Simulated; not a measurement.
Species: K. Configuration: [Ar] 4s1.

All-electron calculation, Dirac Kohn-Sham, PBEsol, spin-unpolarised, spherical densities, point nucleus. Program: a radial shooting solver on a logarithmic mesh with Libxc functionals.

Energy parts (eV):
total: -16361.875
kinetic: 16472.709
electron-nucleus: -38978.678
Hartree: 7029.565
exchange-correlation: -885.472

Orbitals (lengths in bohr, moments of r in powers of bohr):
| orbital | occ. | eigenvalue (eV) | <1/r> | <r^2> | <r> |
|---|---|---|---|---|---|
| 1s1/2 | 2 | -3516.758 | 18.70 | 0.008853 | 0.08112 |
| 2s1/2 | 2 | -352.8037 | 3.802 | 0.1786 | 0.3880 |
| 2p1/2 | 2 | -281.7669 | 3.724 | 0.1513 | 0.3492 |
| 2p3/2 | 4 | -278.8804 | 3.689 | 0.1533 | 0.3516 |
| 3s1/2 | 2 | -35.2635 | 1.100 | 1.868 | 1.270 |
| 3p1/2 | 2 | -18.9737 | 0.9606 | 2.431 | 1.429 |
| 3p3/2 | 4 | -18.7061 | 0.9536 | 2.462 | 1.438 |
| 4s1/2 | 1 | -2.3013 | 0.2541 | 29.15 | 5.025 |
| 4p1/2 | 0 | -0.7996 | 0.1780 | 57.98 | 7.053 |
| 4p3/2 | 0 | -0.7922 | 0.1772 | 58.44 | 7.081 |

The highest occupied level is 4s1/2 at -2.301 eV. For comparison, the ionisation energy in NIST's Atomic Spectra Database is 4.341 eV (measured). In exact Kohn-Sham theory the highest level is minus the ionisation energy, but local and semilocal functionals leave it too shallow, through self-interaction and a potential that decays too fast; potentials with the right tail come closer.

Beside tabulated values, note that spin-unpolarised runs miss the spin-polarisation part of the exchange energy of open shells.

Cost: the run behind this took 0.1 s of wall time on one thread (processor not recorded).
